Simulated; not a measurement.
Results of a calculation; reference values are marked as such.
All-electron atom: Tl+ in [Xe] 4f14 5d9 6s2 6p1 (not the ground configuration). Code: a radial shooting solver on a logarithmic mesh with Libxc functionals. Model: Dirac Kohn-Sham, PBE, spin-unpolarised, spherical densities, finite nucleus; open shells fill j = l - 1/2 first; Fermi nuclear charge, rms radius 5.4759 fm.

Unscreened Slater integrals over Kohn-Sham orbitals (eV). Large and small components are both included. Empty in this configuration: 6p3/2.

F0(6p1/2,6p1/2): 8.6480
F0(6p1/2,6s1/2): 9.4656
G1(6p1/2,6s1/2): 6.1822
F0(6p1/2,5d5/2): 10.634
G3(6p1/2,5d5/2): 1.4097
F0(6p1/2,5d3/2): 10.685
G1(6p1/2,5d3/2): 1.6175
F0(6p1/2,6p3/2): 8.1341
G2(6p1/2,6p3/2): 4.2471
F0(6s1/2,6s1/2): 10.636
F0(6s1/2,5d5/2): 12.580
G2(6s1/2,5d5/2): 2.8532
F0(6s1/2,5d3/2): 12.667
G2(6s1/2,5d3/2): 2.6071
F0(6s1/2,6p3/2): 8.7702
G1(6s1/2,6p3/2): 5.0266
F0(5d5/2,5d5/2): 18.001
F2(5d5/2,5d5/2): 9.3496
F4(5d5/2,5d5/2): 6.2132
F0(5d5/2,5d3/2): 18.317
F2(5d5/2,5d3/2): 9.5128
G2(5d5/2,5d3/2): 9.4976
G4(5d5/2,5d3/2): 6.3172
F0(5d5/2,6p3/2): 9.6169
F2(5d5/2,6p3/2): 2.8538
G1(5d5/2,6p3/2): 1.1390
G3(5d5/2,6p3/2): 0.94192
F0(5d3/2,5d3/2): 18.653
F2(5d3/2,5d3/2): 9.7042
F0(5d3/2,6p3/2): 9.6545
F2(5d3/2,6p3/2): 2.7498
G1(5d3/2,6p3/2): 0.99621
G3(5d3/2,6p3/2): 0.84992
F0(6p3/2,6p3/2): 7.7196
F2(6p3/2,6p3/2): 4.1493

Cost: the calculation behind this took 0.15 s of wall time on one thread (processor not recorded).
